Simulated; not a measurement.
Reactions of `F[CH](F)[AlH][SiH3]`.

Program: an electronic-structure code. Geometries: PBE0-D4/def2-TZVP. ΔE: electronic, gas phase. CCSD(T)/CBS adds triple-zeta CCSD(T) − MP2 to the extrapolated MP2 energy (def2 sets, frozen cores). This one scheme is used for every species. For Br outer-core shells are correlated without core-valence functions, which leaves a few kJ/mol of doubt a bond. Scalar relativity is left out up to krypton. One conformer a species, not always the lowest. Close contacts that the SMILES don't draw, and that count in the energies: Al···F 1.99 Å in `F[CH](F)[AlH][SiH3]`; Al···F 1.96 Å in `F[CH](F)[AlH2]`.

Problem. Order these by ΔE at CCSD(T)/CBS, lowest first. (Estimate.)
A. `F[CH](F)[AlH][SiH3]` → `[F][AlH][CH](F)[SiH3]`
B. `F[CH](F)[AlH][SiH3]` → `FC[SiH](F)[AlH2]`
C. `F[CH](F)[AlH][SiH3]` + `[NH2][Al]([OH])[SH]` → `[NH2][Al]([SH])[O][SiH3]` + `F[CH](F)[AlH2]`
D. `F[CH](F)[AlH][SiH3]` + NH₃ → `[NH2][AlH][SiH3]` + `FCF`
E. `F[CH](F)[AlH][SiH3]` + H₂ → `F[CH2][AlH][SiH3]` + H–F
F. `F[CH](F)[AlH][SiH3]` → `F[C]F` + `[AlH2][SiH3]`
G. `F[CH](F)[AlH][SiH3]` + `C[CH2][AlH][Br]` → `C[CH2][AlH][AlH][SiH3]` + `FC(F)Br`
H. `F[CH](F)[AlH][SiH3]` + `OBS` → `OBS[SiH3]` + `F[CH](F)[AlH2]`

Solution. A (-239.7 kJ/mol), B (-175.2 kJ/mol), D (-133.0 kJ/mol), C (-106.3 kJ/mol), E (-82.9 kJ/mol), H (-45.1 kJ/mol), G (+197.9 kJ/mol), F (+243.1 kJ/mol).

Largest T1 diagnostic: 0.017, for `F[C]F`.

Wall-clock times of runs on species here (2 to 15 atoms): PBE0-D4/def2-TZVP relaxation (19 runs), 0.15 to 44 s each; PBE0-D4/def2-TZVP vibrational analysis (16 runs), 0.15 s to 2.8 min each. They ran on 2 to 4 threads of various AMD EPYC, Arm Neoverse and Intel Xeon processors (where recorded). Some hosts were shared, so the times are rough. The program was a development build.
